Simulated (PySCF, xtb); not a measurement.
C4H9B, SMILES CB(C)C=C. The values are those of a single conformer.

Harmonic wavenumbers (cm⁻¹) from GFN2-xTB (xtb) at its own minimum, in rising order: 45, 62, 87, 207, 279, 291, 424, 544, 665, 719, 862, 865, 870, 931, 1007, 1041, 1148, 1197, 1307, 1381, 1386, 1419, 1484, 1486, 1497, 1502, 1651, 2992, 2994, 3006, 3024, 3029, 3038, 3039, 3071, 3099.

What does PBE-D3(BJ)/def2-SVP run with PySCF give at its own minimum? (The exact figures need the calculation; the answer reports its results.)

49, 61, 111, 234, 304, 334, 436, 534, 634, 678, 797, 825, 890, 969, 973, 1021, 1114, 1163, 1251, 1263, 1280, 1368, 1375, 1385, 1391, 1395, 1626, 2942, 2953, 3019, 3023, 3037, 3052, 3066, 3067, 3139. Paired by order, the mean absolute difference is 41 cm⁻¹ and the zero-point energies are 73.8 and 72.6 kcal/mol.
